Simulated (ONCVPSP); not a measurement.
**Building the ONCV potential for Cr (PBE, scalar-relativistic).**

```
Element                 : chromium
Generator               : ONCVPSP 4.0.1
Type                    : optimised norm-conserving Vanderbilt (ONCV)
Functional              : PBE
Relativity              : scalar-relativistic
Frozen core             : [Ne]
Valence charge          : 14
Reference configuration : 3s2 3p6 3d5 4s0.5 (charge +0.5)
Partial waves           : 3s+4s: rc 1.40 bohr, ncon 4, nbas 7, qcut 8.5 1/bohr, 2 projectors; 3p: rc 1.45 bohr, ncon 3, nbas 6, qcut 10.6 1/bohr, 2 projectors, debl 3.6 Ha; 3d: rc 2.15 bohr, ncon 4, nbas 8, qcut 8.1 1/bohr, 2 projectors, debl 2.7 Ha
Local potential         : polynomial inside 1.05 bohr (lpopt 5, dvloc0 0 Ha)
Core correction         : Teter function, fcfact 5, rcfact 1.55
```

All-electron outer shells of the reference configuration (PBE, scalar-relativistic, ld1.x):

```json
{"shell": "2p", "level (eV)": "-563.89", "outermost node (bohr)": "–", "outermost maximum (bohr)": "0.20"}
{"shell": "3s", "level (eV)": "-77.28", "outermost node (bohr)": "0.36", "outermost maximum (bohr)": "0.78"}
{"shell": "3p", "level (eV)": "-48.75", "outermost node (bohr)": "0.33", "outermost maximum (bohr)": "0.80"}
{"shell": "4s", "level (eV)": "-6.86", "outermost node (bohr)": "1.12", "outermost maximum (bohr)": "2.68"}
{"shell": "3d", "level (eV)": "-6.21", "outermost node (bohr)": "–", "outermost maximum (bohr)": "0.84"}
```

Task: Estimate the cutoffs (Ha) at which the residual kinetic energy of the hardest occupied pseudo-wave falls to 1 and 0.1 mHa per electron.

Result: 27 Ha and 32 Ha.

Task: Does the potential have ghost states?

Result: No bound ghost flagged; no localised positive-energy state flagged.

Its largest configuration-test error is +59 meV (3s2 3p6 3d4 4s1). 1 of 4 tests not solved or not reliable.

The ONCVPSP run behind this took 4 s (wall time) on one thread (processor not recorded).
